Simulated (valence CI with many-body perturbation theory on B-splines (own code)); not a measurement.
E1 transitions of Cn¹⁰⁷⁺

Calculated by configuration interaction combined with many-body perturbation theory (CI+MBPT): three valence electrons over a frozen Dirac-Fock core [He], radial functions for each j: 11 s, 11 p, 9 d, 7 f, 5 g, 2 h, 1 i, with the one-electron correlation potential Σ1 (screened to all orders), the two-electron term Σ2, the three-electron term Σ3, Breit, model QED; selected single and double excitations, second order for the rest (own B-spline code, finite nucleus).

No measured spectrum was set against this ion. As an estimate, large intervals hold to a few tenths of a per cent, small ones and those within an open d or f shell to about a per cent. The start configuration was taken from a lighter ion of the sequence.

Lines 1 to 50 of 296 in falling wavelength, among levels below 44750 eV, chosen from the strongest by gf and those to the six lowest levels. Wavelengths and rates use the calculated energies. Electric multipoles are in the length gauge, E1 and E2 with the static RPA response of the core. Weak lines are less certain than strong ones. Lines between different terms over intervals too small for the method are left out, as are lines whose strength nearly cancels. The highest levels of a list are the least certain.

Levels are named by their leading jj configuration (3d3/2^4 stands for four electrons in 3d with j = 3/2), which in mixed levels can hold well under half, so a name can repeat and another be missing. Letters in brackets count levels of one name in rising energy.

```tsv
λ vac (nm)	Upper	Lower	A (s⁻¹)	log gf	Branch %
8.708	(2p1/2^2 4f7/2) J=7/2	(2p1/2^2 4d5/2) J=5/2	2.76e+10	-0.60	0.0
8.699	(2s 2p1/2 4f7/2) J=5/2	(2s 2p1/2 4d5/2) J=3/2	2.45e+10	-0.78	0.0
8.613	(2s 2p1/2 4f7/2) J=7/2 [b]	(2s 2p1/2 4d5/2) J=5/2 [b]	2.60e+10	-0.64	0.0
8.480	(2s 2p1/2 4f7/2) J=7/2 [a]	(2s 2p1/2 4d5/2) J=5/2 [a]	2.96e+10	-0.59	0.0
8.449	(2s^2 4f7/2) J=7/2	(2s^2 4d5/2) J=5/2	2.51e+10	-0.67	0.0
8.362	(2s 2p1/2 4f7/2) J=9/2	(2s 2p1/2 4d5/2) J=7/2	3.12e+10	-0.49	0.0
4.078	(2s 2p1/2 4f5/2) J=3/2	(2s 2p1/2 4d3/2) J=1/2	1.85e+11	-0.74	0.0
4.050	(2s 2p1/2 4f5/2) J=5/2 [b]	(2s 2p1/2 4d3/2) J=3/2 [b]	2.07e+11	-0.51	0.0
4.049	(2p1/2^2 4f5/2) J=5/2	(2p1/2^2 4d3/2) J=3/2	2.54e+11	-0.43	0.0
4.008	(2s 2p1/2 4f5/2) J=7/2	(2s 2p1/2 4d3/2) J=5/2	1.74e+11	-0.47	0.0
4.004	(2s 2p1/2 4f5/2) J=5/2 [a]	(2s 2p1/2 4d3/2) J=3/2 [a]	2.56e+11	-0.43	0.0
3.994	(2s 2p1/2 4d5/2) J=7/2	(2s^2 4d5/2) J=5/2	1.11e+11	-0.67	0.0
3.951	(2s 2p1/2 4f5/2) J=7/2	(2s^2 4f5/2) J=5/2	9.46e+10	-0.75	0.0
3.950	(2s 2p1/2 4d3/2) J=5/2	(2s^2 4d3/2) J=3/2	1.71e+11	-0.62	0.0
3.914	(2s 2p1/2 4d5/2) J=5/2 [b]	(2s 2p3/2 3p1/2) J=3/2 [b]	1.51e+11	-0.68	0.0
3.875	(2p1/2^2 4d5/2) J=5/2	(2p1/2^2 4p3/2) J=3/2	4.72e+11	-0.20	0.0
3.807	(2s 2p1/2 4d5/2) J=7/2	(2s 2p1/2 4p3/2) J=5/2	3.78e+11	-0.18	0.0
3.737	(2s 2p1/2 4d5/2) J=5/2 [a]	(2s 2p1/2 4p3/2) J=3/2 [a]	4.66e+11	-0.23	0.0
3.628	(2s 2p1/2 4d5/2) J=5/2 [b]	(2s 2p1/2 4p3/2) J=3/2 [b]	2.79e+11	-0.48	0.0
3.616	(2s^2 4d5/2) J=5/2	(2s^2 4p3/2) J=3/2	4.71e+11	-0.26	0.0
3.586	(2s 2p1/2 4d5/2) J=3/2	(2s 2p1/2 4p3/2) J=1/2	2.46e+11	-0.72	0.0
3.570	(2s 2p1/2 2p3/2) J=5/2	(2s^2 2p3/2) J=3/2	7.75e+09	-2.05	2.3
2.475	(2s 2p1/2 2p3/2) J=3/2 [b]	(2s^2 2p3/2) J=3/2	1.63e+10	-2.22	0.0
2.459	(2s 2p1/2^2) J=1/2	(2s^2 2p1/2) J=1/2	4.60e+10	-2.08	100.0
2.451	(2p1/2^2 2p3/2) J=3/2	(2s 2p1/2 2p3/2) J=3/2 [b]	2.74e+10	-2.01	0.0
2.443	(2s 2p1/2 2p3/2) J=1/2	(2s^2 2p3/2) J=3/2	2.39e+10	-2.37	0.0
1.880	(2p1/2^2 2p3/2) J=3/2	(2s 2p1/2 2p3/2) J=5/2	1.30e+11	-1.56	0.0
1.788	(2p1/2^2 2p3/2) J=3/2	(2s 2p1/2 2p3/2) J=3/2 [a]	2.97e+10	-2.24	0.0
1.613	(2p1/2^2 3d5/2) J=5/2	(2p1/2^2 3p3/2) J=3/2	1.51e+12	-0.45	0.0
1.603	(2s 2p1/2 3d5/2) J=5/2 [a]	(2s 2p1/2 3p3/2) J=3/2 [a]	1.55e+12	-0.45	0.0
1.602	(2s 2p1/2 3d5/2) J=7/2	(2s 2p1/2 3p3/2) J=5/2	1.55e+12	-0.32	0.0
1.595	(2s 2p1/2 3d5/2) J=5/2 [b]	(2s 2p1/2 3p3/2) J=3/2 [b]	1.34e+12	-0.51	0.0
1.591	(2s 2p1/2 3d5/2) J=3/2	(2s 2p1/2 3p3/2) J=1/2	1.27e+12	-0.71	0.0
1.580	(2s^2 3d5/2) J=5/2	(2s^2 3p3/2) J=3/2	1.66e+12	-0.43	0.0
0.8789	(2s 2p1/2 4d3/2) J=3/2 [b]	(2s 2p1/2 4p1/2) J=1/2 [b]	1.70e+13	-0.10	0.3
0.8767	(2s 2p1/2 4d3/2) J=1/2	(2s 2p1/2 4p1/2) J=1/2 [b]	2.57e+13	-0.23	0.4
0.8731	(2s 2p1/2 4p3/2) J=1/2	(2s 2p1/2 4s) J=1/2 [b]	1.59e+13	-0.44	0.5
0.8724	(2s 2p1/2 4p3/2) J=3/2 [b]	(2s 2p1/2 4s) J=1/2 [b]	9.25e+12	-0.37	0.7
0.8677	(2s^2 4d3/2) J=3/2	(2s^2 4p1/2) J=1/2	3.16e+13	0.15	0.6
0.8670	(2p1/2^2 4d3/2) J=3/2	(2p1/2^2 4p1/2) J=1/2	3.18e+13	0.16	2.5
0.8663	(2s^2 4f5/2) J=5/2	(2s 2p1/2 4p1/2) J=3/2	1.53e+13	0.01	0.9
0.8650	(2s 2p1/2 4d3/2) J=3/2 [a]	(2s 2p1/2 4p1/2) J=1/2 [a]	3.09e+13	0.14	1.2
0.8636	(2s 2p1/2 4d3/2) J=5/2	(2s 2p1/2 4p1/2) J=3/2	1.66e+13	0.05	0.9
0.8607	(2s 2p1/2 4p3/2) J=3/2 [b]	(2s 2p1/2 4s) J=3/2	9.94e+12	-0.35	0.7
0.8605	(2s 2p3/2 3p1/2) J=1/2	(2s 2p1/2 4s) J=1/2 [b]	1.35e+13	-0.52	0.4
0.8604	(2s^2 4p3/2) J=3/2	(2s^2 4s) J=1/2	3.17e+13	0.15	4.6
0.8602	(2s 2p1/2 4d3/2) J=3/2 [b]	(2s 2p1/2 4p1/2) J=3/2	1.44e+13	-0.19	0.3
0.8584	(2s 2p1/2 4p3/2) J=3/2 [a]	(2s 2p1/2 4s) J=1/2 [a]	3.00e+13	0.12	2.9
0.8573	(2s 2p3/2 3p1/2) J=3/2 [b]	(2s 2p1/2 4s) J=1/2 [b]	8.43e+12	-0.43	0.3
0.8561	(2p1/2^2 4p3/2) J=3/2	(2p1/2^2 4s) J=1/2	3.53e+13	0.19	2.8
```

Run time: the run behind this took 3.2 min on one thread of Intel Xeon Platinum 8259CL (Skylake/Cascade Lake). The host was shared with other jobs.
